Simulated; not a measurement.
Program: an electronic-structure code.

Input:

```yaml
crystal:
  periodic: [false, false, false]
  atoms:
    - { symbol: Al, position_ang: [0.086602, 0.013925, 0.045572] }
    - { symbol: Cl, position_ang: [0.12074, -0.998936, 1.93375] }
    - { symbol: "N", position_ang: [1.610189, -0.017944, -0.860957] }
    - { symbol: H, position_ang: [2.475318, -0.389241, -0.518104] }
    - { symbol: H, position_ang: [1.708467, 0.240084, -1.824177] }
    - { symbol: H, position_ang: [-1.297838, 0.236631, -0.662561] }
    - { symbol: S, position_ang: [0.143705, 2.547478, 1.166212] }
    - { symbol: H, position_ang: [1.25017, 2.392399, 1.896691] }
    - { symbol: H, position_ang: [-0.691252, 2.327506, 2.184672] }
basis:
  gaussian: { orbitals: def2-SVP }
hamiltonian:
  xc: hf
neb:
  order_check: false
  images: 5
  f_tol: 0.03
  max_iterations: 8
  final_atoms:
    - { symbol: Al, position_ang: [0.09970599, 0.76169091, -0.37377652] }
    - { symbol: Cl, position_ang: [-0.39223043, -0.55965359, 2.85154762] }
    - { symbol: "N", position_ang: [1.66051939, 0.09925006, -0.86163415] }
    - { symbol: H, position_ang: [1.76884904, -0.74388244, -1.39335972] }
    - { symbol: H, position_ang: [2.56325993, 0.46500318, -0.62709603] }
    - { symbol: H, position_ang: [-1.26145679, 0.14401981, -0.84223613] }
    - { symbol: S, position_ang: [0.03130148, 2.64797769, 0.79316972] }
    - { symbol: H, position_ang: [1.35146073, 2.82191272, 0.91581411] }
    - { symbol: H, position_ang: [-0.41530833, 0.71558366, 2.8986691] }
  initial_path: idpp
  relax_end_points: true
```

Command:

```bash
$ dft run input.yaml --threads 2 --pin off --max-ram 3072MiB --backend cpu --events-out ev --progress --plain --runs-dir out
```

Task: What happens when this is run?

Result: The input was rejected before any iteration.

```
Error: invalid value for `basis.gaussian`: such a run doesn't read neb.relax_end_points; remove what it names
```

Time and hardware: the run behind this (9 atoms in its input) lasted 0.03 s of wall time on 2 threads of Arm Neoverse V1. The host was shared, and the program was a development build.
